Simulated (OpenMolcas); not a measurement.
Pa3+ among 6 point charges of -1 e arranged as an octahedron (Oh).

```json
{
  "Program": "OpenMolcas",
  "Method": "SS-CASPT2, IPEA 0.25 Eh, imaginary shift 0.1 Eh (closed shells correlated: 6s 6p)",
  "Basis": "ANO-RCC-VDZP [8s7p5d3f1g]",
  "Scalar Hamiltonian": "DKH2, point nucleus",
  "Active space": "2 electrons in 7 orbitals (5f)",
  "State averaging": "2S+1 = 3 even, 21 roots; 2S+1 = 1 even, 28 roots kept (CI in the orbitals of an earlier block)",
  "Spin-orbit coupling": "state interaction with AMFI integrals over the reference wave functions"
}
```

All point charges move together. At R = 2.56 Å the width of the lowest J multiplet is 1084 cm-1, and at R = 2.77 Å it is 729 cm-1.

Question: A third run gives 548 cm-1. What distance was it run at?

Answer: With a power law R^-n the two known points give n = -ln(729 / 1084) / ln(2.77 / 2.56) = 5.03. Then R = 2.56 × (1084 / 548)^(1/5.03) = 2.932 Å. The run was at 2.97 Å, so the estimate is off by -0.038 Å.

Roots that are degenerate in the reference are averaged as groups; the widest CASPT2 spread within a group is 770 cm-1 (the 3-fold group of multiplicity 3 near 15000 cm-1 above the lowest state of its run, R = 2.56). Shifts and gaps below about the spread of the groups concerned are not significant. Over all roots computed the reference weight is 0.86 to 0.94 in R = 2.56, 0.86 to 0.94 in R = 2.77, 0.86 to 0.94 in R = 2.97; the roots of lowest weight are the least certain, and an intruder state may touch them. This is an electrostatic model: the charges have no orbitals. No measured value stands beside these numbers.

Run times: 3 timed runs behind this needed 14 to 15 s of wall time each, on one thread of Arm Neoverse V1 (where recorded). Launch command: `OMP_NUM_THREADS=1 MOLCAS_MEM=2252 MOLCAS_PROJECT=a pymolcas a.inp > a.log`. Some hosts were shared, so the times are rough.
